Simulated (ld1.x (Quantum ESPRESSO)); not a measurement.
**C: TM pseudisation with PBE, scalar-relativistic reference atom.**

C (Z = 6), norm-conserving Troullier–Martins (Kleinman–Bylander form), made with ld1.x (Quantum ESPRESSO) 7.5 (PBE, scalar-relativistic). Core [He], reference 2s2 2p2. Waves: 2p (bound): rc 3.10 bohr; 2s (bound): rc 1.05 bohr. Local part: the s channel. Core correction: Bessel-smoothed model core inside 0.90 bohr.

All-electron outer shells of the reference configuration (PBE, scalar-relativistic, ld1.x):

```json
{"shell": "1s", "level (eV)": "-273.38", "outermost node (bohr)": "–", "outermost maximum (bohr)": "0.17"}
{"shell": "2s", "level (eV)": "-13.75", "outermost node (bohr)": "0.38", "outermost maximum (bohr)": "1.22"}
{"shell": "2p", "level (eV)": "-5.29", "outermost node (bohr)": "–", "outermost maximum (bohr)": "1.20"}
```

Question: Estimate the cutoffs (Ry, on a coarse ladder) from which the occupation-weighted sum of valence levels, in a spherical-Bessel basis at the reference potential, stays within 10 and 1 mRy of its value at 400 Ry.

Answer: 35 Ry and 90 Ry.

Question: Does the potential have ghost states?

Answer: No extra level below or beside the all-electron valence levels (p, s, d, f tested).

Question: Which valence shell sets the plane-wave cutoff?

Answer: 2s: its level needs 80 Ry to come within 1 mRy, against 18 Ry for 2p.

Question: Tests: 2s2 2p1; 2s2 2p0; 2s1 2p0; 2s0 2p4; 2s1 2p3; 2s1 2p2; 2s2 2p2.3. Which has the largest error in its energy relative to the reference configuration, and how large is it?

Answer: 2s1 2p0, with +2417 meV (all-electron minus pseudo) on +83.21 eV.

The run behind this needed 0.62 s of wall time on one thread (processor not recorded).
